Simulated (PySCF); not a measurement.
Changes within a family of molecules, several properties at once.

PySCF, CAM-B3LYP/def2-SVPD, density fitting, gas phase; each molecule at its own GFN2-xTB geometry, one conformer. Singlet excitations by full TDDFT with frozen cores and triplets by Tamm–Dancoff TDDFT. 

Torsions of the conformers computed, which needn't be the lowest (atom-mapped SMILES):
- `[CH3:1][C:2](=[S:3])[SiH2:4][SiH3:5]`: C1–C2–Si4–Si5 -94°
- `[SiH3:1][SiH2:2][c:3]1[cH:4][cH:5][cH:6][cH:7][n:8]1`: Si1–Si2–C3–C4 113°
- `[O:1]=[CH:2][SiH2:3][SiH3:4]`: O1–C2–Si3–Si4 -9°
- `[CH3:1][CH2:2][CH2:3][SiH2:4][SiH3:5]`: C1–C2–C3–Si4 178°, C2–C3–Si4–Si5 58°
- `[NH2:1][C:2](=[O:3])[SiH2:4][SiH3:5]`: N1–C2–Si4–Si5 177°, H–N1–C2–O3 180°, H–N1–C2–O3 0°
- `[SiH3:1][SiH2:2][SH:3]`: H–S3–Si2–Si1 -54°
- `[SiH3:1][SiH2:2][c:3]1[cH:4][cH:5][n:6][cH:7][cH:8]1`: Si1–Si2–C3–C4 89°
- `[N:1]#[C:2][CH2:3][SiH2:4][SiH3:5]`: C2–C3–Si4–Si5 58°
- `[CH3:1][O:2][SiH2:3][SiH3:4]`: C1–O2–Si3–Si4 180°

Reference: `C[SiH2][SiH3]`, with HOMO energy -9.64 eV, LUMO energy 0.92 eV, lowest singlet excitation 7.37 eV, lowest triplet excitation 6.51 eV, mean polarisability 71.2 au and dipole moment 0.65 D.

Changes against it:

| molecule | Δ HOMO energy (eV) | Δ LUMO energy (eV) | Δ lowest singlet excitation (eV) | Δ lowest triplet excitation (eV) | Δ mean polarisability (au) | Δ dipole moment (D) |
| --- | --- | --- | --- | --- | --- | --- |
| O=C[SiH2][SiH3] | +1.13 | -1.30 | -4.08 | -3.90 | +1.2 | +1.57 |
| CCC[SiH2][SiH3] | +0.16 | +0.04 | -0.15 | -0.12 | +23.7 | +0.11 |
| NC(=O)[SiH2][SiH3] | +1.09 | -0.26 | -2.56 | -2.31 | +10.2 | +2.70 |
| [SiH3][SiH2]S | +1.12 | -0.51 | -1.74 | -1.28 | +8.4 | +0.86 |
| [SiH3][SiH2]c1ccncc1 | +0.84 | -1.06 | -2.54 | -2.36 | +47.4 | +1.35 |
| N#CC[SiH2][SiH3] | -0.43 | -0.49 | -0.02 | -0.12 | +11.6 | +3.24 |
| CO[SiH2][SiH3] | +0.05 | -0.21 | -0.55 | -0.37 | +2.1 | +0.59 |

Rows whose labels were lost:

| row | Δ HOMO energy (eV) | Δ LUMO energy (eV) | Δ lowest singlet excitation (eV) | Δ lowest triplet excitation (eV) | Δ mean polarisability (au) | Δ dipole moment (D) |
| --- | --- | --- | --- | --- | --- | --- |
| P | -0.07 | -0.51 | -0.73 | -0.53 | -1.0 | +0.79 |
| Q | +2.01 | -2.26 | -5.25 | -4.89 | +32.2 | +1.69 |
| R | +0.99 | -0.97 | -2.68 | -2.48 | +48.3 | +1.75 |

Question: Which row belongs to which of `[SiH3][SiH2]Cl`, `CC(=S)[SiH2][SiH3]` and `[SiH3][SiH2]c1ccccn1`?

Answer: P = `[SiH3][SiH2]Cl`, Q = `CC(=S)[SiH2][SiH3]` and R = `[SiH3][SiH2]c1ccccn1`. P and Q are told apart most clearly by the lowest singlet excitation (-0.73 against -5.25 eV); P and R are told apart most clearly by the mean polarisability (-1.0 against +48.3 au); Q and R are told apart most clearly by the lowest singlet excitation (-5.25 against -2.68 eV); P comes close to the labelled row of `CO[SiH2][SiH3]` in every column; R comes close to the labelled row of `[SiH3][SiH2]c1ccncc1` in every column.

Question: Fit a straight line for the change of the lowest singlet excitation against that of the lowest triplet excitation over the labelled rows, and test it on P, Q and R.

Answer: Over the 7 labelled rows the slope is 1.05 eV/eV, the intercept -0.10 eV, r = 0.99 and the standard error 0.18 eV. P: predicted -0.65, computed -0.73 eV; Q: predicted -5.22, computed -5.25 eV; R: predicted -2.70, computed -2.68 eV. The mean miss is 0.041 eV, against 1.8 eV for guessing the labelled rows' mean: the line carries over to these rows.

Timing: 11 timed runs behind this (TDDFT CAM-B3LYP/def2-SVPD; inputs of 8 to 17 atoms) took 6.5 to 96 s of wall time each (median 20 s), on one thread (processor not recorded).
